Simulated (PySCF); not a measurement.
All of these have the formula C7H9N. Computed, not measured: PySCF 2.14.0, density-fitted response routines, TDDFT PBE0/def2-SVPD, vertical, gas phase, core orbitals frozen in the response. Geometries: GFN2-xTB; one conformer of each isolated species. Triplets are in the Tamm–Dancoff approximation. 'Strongest' means the level of largest summed f among the lowest 6 singlets; it needn't be the same kind of state in each.

Question: Rank by computed LUMO energy, lowest first.
A. `C#C[C@H]1CC/C1=N/C`
B. `N#C[C@H]1C[C@@H]2C[C@@H]2C1`
C. `C1N=C(C#CC)CC1`
D. `c1(ccccc1N)C`
E. `[H]/N=C(/C#C)[C@H](C)C=C`
F. `C=CC(C=C)=CN=C`

Answer: F (-1.77 eV), E (-1.20 eV), C (-0.74 eV), A (-0.22 eV), D (0.08 eV), B (0.43 eV).

```
                     SMILES  LUMO (eV)  gap (eV)  T1 (eV)  strongest (eV)  f (strongest)    S1 mainly
             C=CC(C=C)=CN=C      -1.77      4.46     2.29            4.29           0.60  H-1→L (90%)
   [H]/N=C(/C#C)[C@H](C)C=C      -1.20      6.45     3.84            5.95           0.13    H→L (98%)
               CC#CC1=NCCC1      -0.74      6.37     3.70            5.68           0.33  H-1→L (99%)
         C#C[C@H]1CC/C1=N/C      -0.22      6.54     4.10            6.55           0.02    H→L (95%)
                 Cc1ccccc1N       0.08      5.94     3.91            6.63           0.16    H→L (86%)
N#C[C@H]1C[C@@H]2C[C@@H]2C1       0.43      8.76     6.45            7.61           0.01    H→L (94%)
```

H and L stand for HOMO and LUMO.

- `C=CC(C=C)=CN=C`: Löwdin shares by element: HOMO carbon 58% or more (atoms not listed hold the other 42%); LUMO carbon 48% or more, nitrogen 13% (atoms not listed hold the other 39%).
- `[H]/N=C(/C#C)[C@H](C)C=C`: Löwdin shares by element: HOMO nitrogen 60%, carbon 22% or more, hydrogen 8% or more; LUMO carbon 56% or more, nitrogen 29%.
- `CC#CC1=NCCC1`: Löwdin shares by element: HOMO carbon 54% or more, nitrogen 23% (atoms not listed hold the other 24%); LUMO carbon 52% or more, nitrogen 28% (atoms not listed hold the other 20%).
- `C#C[C@H]1CC/C1=N/C`: Löwdin shares by element: HOMO nitrogen 43%, carbon 28% or more (atoms not listed hold the other 28%); LUMO carbon 42% or more, nitrogen 26% (atoms not listed hold the other 32%).
- `Cc1ccccc1N`: Löwdin shares by element: HOMO carbon 43% or more, nitrogen 25% (atoms not listed hold the other 32%); LUMO carbon 70% or more (atoms not listed hold the other 29%).
- `N#C[C@H]1C[C@@H]2C[C@@H]2C1`: Löwdin shares by element: HOMO carbon 73% or more (atoms not listed hold the other 27%); LUMO carbon 31% or more, hydrogen 12% or more (atoms not listed hold the other 58%).

Cost: 6 timed runs behind this (TDDFT PBE0/def2-SVPD; inputs of 17 atoms) needed 18 to 54 s of wall time each (median 38 s), on one thread of various AMD EPYC and Arm Neoverse processors. The hosts were shared with other jobs.
